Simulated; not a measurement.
Values are calculated unless marked as measured or tabulated.
Task: The mean radii <r> (bohr) of the occupied orbitals of an atom or ion are listed with their occupations. Code: a radial shooting solver on a logarithmic mesh with Libxc functionals. Model: scalar-relativistic Kohn-Sham, r2SCAN, spin-unpolarised, spherical densities, finite nucleus; meta-GGA in the generalised Kohn-Sham scheme; Fermi nuclear charge, rms radius of each element as measured or else 0.836 A^(1/3) + 0.57 fm.

| orbital | occ. | <r> |
|---|---|---|
| 1s | 2 | 0.01051 |
| 2s | 2 | 0.04407 |
| 2p | 6 | 0.04358 |
| 3s | 2 | 0.1146 |
| 3p | 6 | 0.1231 |
| 3d | 10 | 0.1133 |
| 4s | 2 | 0.2448 |
| 4p | 6 | 0.2716 |
| 4d | 10 | 0.2806 |
| 4f | 14 | 0.2679 |
| 5s | 2 | 0.4891 |
| 5p | 6 | 0.5609 |
| 5d | 10 | 0.6370 |
| 6s | 2 | 1.030 |
| 6p | 6 | 1.301 |
| 5f | 14 | 0.8014 |
| 7s | 1 | 2.819 |
| 6d | 7 | 2.130 |

Name the element and its charge.

Result: Z = 108, hassium, charge 0: Hs in [Rn] 5f14 6d7 7s1. The 1s radius gives Z: for a bare nucleus <r> = (2 gamma + 1)/(2Z) with gamma = sqrt(1 - (Z/c)^2), 0.01033 bohr for Z = 108, and screening makes it slightly larger (0.01051 here). The occupations add up to 108, and the charge is Z minus that.

The calculation behind this took 0.18 s of wall time on one thread (processor not recorded).
